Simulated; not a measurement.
Species: BiI, charge 0, multiplicity 3. 
Structure (B3LYP-D3(BJ)/def2-TZVP minimum search):
SMILES: [Bi][I]
```xyz
2

Bi     0.0000     0.0000    -1.0918
I      0.0000     0.0000     1.7097
```
Charge 0, spin multiplicity 3.

Basis-set convergence of Hartree-Fock and CCSD correlation energies (hartree) with the program. Frozen core in correlated methods unless marked; unrestricted references for open shells; no spin-orbit coupling. The frozen core is the preceding noble-gas configuration, with the filled d and f shells of earlier blocks. Past Kr the def2 sets carry scalar-relativistic core potentials.

```csv
basis,functions,E(HF),"E(corr, CCSD)"
def2-SVP,52,-510.27276,-0.16341
def2-TZVPP,100,-510.28828,-0.22464
def2-QZVPP,164,-510.29102,-0.25003
```

### Question
Extrapolate the correlation energy of the two largest sets (X = 3 and 4) as X^-3.

### Answer
E(corr) = (64·(-0.25003) - 27·(-0.22464))/37 = -0.2686 Eh, an estimate of the basis-set limit. The largest set recovers 93.1 % of it.
